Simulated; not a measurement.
Ho3+, 64 electrons, occupied as [Kr] 4d10 4f10 5p6 5f2 (not the ground configuration). All-electron calculation, scalar-relativistic Kohn-Sham, SOGGA, spin-polarised, spherical densities, finite nucleus; open shells are filled with parallel spins first (spin-orbit coupling, left out, can overturn this in heavy ions); Fermi nuclear charge, rms radius 5.2022 fm. Program: a radial shooting solver on a logarithmic mesh with Libxc functionals.

X-ray form factor f0, the Fourier transform of the density (f0(0) = 64):

| sin(theta)/lambda (1/angstrom) | f0 (electrons) |
|---|---|
| 0.05 | 62.999 |
| 0.1 | 60.633 |
| 0.15 | 57.846 |
| 0.2 | 54.955 |
| 0.25 | 51.961 |
| 0.3 | 48.916 |
| 0.4 | 43.111 |
| 0.5 | 38.067 |
| 0.6 | 33.778 |
| 0.8 | 26.971 |
| 1 | 22.126 |
| 1.25 | 18.262 |
| 1.5 | 15.850 |
| 2 | 12.334 |

The run behind this took 0.35 s on one thread (processor not recorded).
